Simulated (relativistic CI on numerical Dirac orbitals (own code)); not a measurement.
Calculated at this level of theory: Dirac-Coulomb-Breit CI, KLI orbitals optimised for each configuration, model QED (radiative potential, 1s self-energy scaled to tabulated hydrogen-like ionisation energies), unscaled Slater integrals (own radial code, finite nucleus).

Configuration list: 1s2, 1s 2s, 1s 2p, 1s 3s, 1s 3p, 1s 3d, 1s 4s, 1s 4p, 1s 4d, 1s 4f, 1s 5s, 1s 5p, 1s 5d, 1s 5f, 1s 5g, 1s 6s, 1s 6p, 1s 6d, 2s2. Levels of other configurations are missing.

At this charge energies of transitions that change n are usually good to better than 1 %, and those within a shell (Δn = 0) to a few per cent.

Outline of the computed level scheme of Bk XCVI. Lowest level of each configuration: 1s2 1S_0 at 0 eV; 1s 2s 3S_1 at 108676 eV; 1s 2p 3P°_1 at 108823 eV; 1s 3s 3S_1 at 130625 eV; 1s 3p 3P°_1 at 130661 eV; 1s 3d 3D_2 at 132364 eV; 1s 4s 3S_1 at 138028 eV; 1s 4p 3P°_1 at 138042 eV; 1s 4d 3D_2 at 138751 eV.

Some strong electric-dipole decays among the lowest 27 levels: 1s 2p 1P°_1 → 1s2 1S_0 (6.1e+16 s⁻¹); 1s 2p 3P°_1 → 1s2 1S_0 (3.8e+16 s⁻¹); 1s 3p 1P°_1 → 1s2 1S_0 (1.8e+16 s⁻¹); 1s 3p 3P°_1 → 1s2 1S_0 (8.2e+15 s⁻¹); 1s 4p 1P°_1 → 1s2 1S_0 (7.5e+15 s⁻¹); 1s 3d 3D_2 → 1s 2p 3P°_1 (5.6e+15 s⁻¹); 1s 3d 3D_3 → 1s 2p 3P°_2 (5.4e+15 s⁻¹); 1s 3d 1D_2 → 1s 2p 1P°_1 (4.8e+15 s⁻¹).

LS names give the leading component of a level, which can be under half, so a name can repeat, a term be missing and a line seem to break the LS rules.

Timing: a run of the calculation behind this took 1.4 s (wall time) on one thread (processor not recorded).
